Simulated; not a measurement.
Reactions of C₆H₁₅In (`C[CH](C)[InH][CH](C)C`).

Calculated with an electronic-structure code (gas phase, PBE0-D4/def2-TZVP geometries, no zero-point term in ΔE). CCSD(T)/CBS adds triple-zeta CCSD(T) − MP2 to the extrapolated MP2 energy (def2 sets, frozen cores). This one scheme is used for every species. Elements past krypton have def2 core potentials. For Au, In, K, Sn, Ti, Zr outer-core shells are correlated without core-valence functions, which leaves a few kJ/mol of doubt a bond. Scalar relativity is left out up to krypton. One conformer a species, not always the lowest.

| reaction | HF/CBS(def2) (kJ/mol) | CCSD(T)/CBS(def2) (kJ/mol) |
| --- | --- | --- |
| `C[CH](C)[InH][CH](C)C` + `N[SiH](S)Cl` → `CN[SiH](S)Cl` + `C[CH2][InH][CH](C)C` | 23 | 34 |
| `C[CH](C)[InH][CH](C)C` + `[OH][Ti]([OH])([OH])[OH]` → `CC(C)[O][Ti]([OH])([OH])[OH]` + `C[CH](C)[InH2]` | -4 | 20 |
| `C[CH](C)[InH][CH](C)C` + `C=NC(=N)O` → `C=NC(=N)OC` + `C[CH2][InH][CH](C)C` | 24 | 40 |
| `C[CH](C)[InH][CH](C)C` + `C[N](C)[Au]` → `C[CH](C)[In]([CH](C)C)[N](C)C` + `[AuH]` | -112 | -117 |
| `C[CH](C)[InH][CH](C)C` + `[OH][Al]([F])[Cl]` → `CC(C)[O][Al]([F])[Cl]` + `C[CH](C)[InH2]` | 4 | 41 |
| `C[CH](C)[InH][CH](C)C` + `O[SiH2]N[SiH2]Cl` → `CO[SiH2]N[SiH2]Cl` + `C[CH2][InH][CH](C)C` | 33 | 51 |
| `C[CH](C)[InH][CH](C)C` + `CN[SiH2]Cl` → `CC(C)N(C)[SiH2]Cl` + `C[CH](C)[InH2]` | 12 | 22 |
| `C[CH](C)[InH][CH](C)C` + `CC(C)[NH][Zr]([F])([F])[F]` → `C[CH](C)[In]([CH](C)C)[CH](C)C` + `[NH2][Zr]([F])([F])[F]` | 1 | -16 |
| `C[CH](C)[InH][CH](C)C` + `[OH][SnH2][F]` → `CC(C)[O][SnH2][F]` + `C[CH](C)[InH2]` | 7 | 34 |
| `C[CH](C)[InH][CH](C)C` + `[OH][K]` → `C[O][K]` + `C[CH2][InH][CH](C)C` | 26 | 53 |

Largest T1 diagnostic: 0.029, for `C[N](C)[Au]`, so its coupled-cluster energy is less sure.

Wall times of runs on species here (2 to 31 atoms): PBE0-D4/def2-TZVP relaxation (25 runs), 4 s to 2 min each on 2 to 11 threads, plus one NVIDIA H100 GPU for 10 of the runs; PBE0-D4/def2-TZVP vibrational analysis (13 runs), 6.5 s to 10 min each on 2 to 4 threads. They ran on various AMD EPYC, Arm Neoverse and Intel Xeon processors (where recorded). Some hosts and some GPUs were shared with other jobs. The program was a development build.
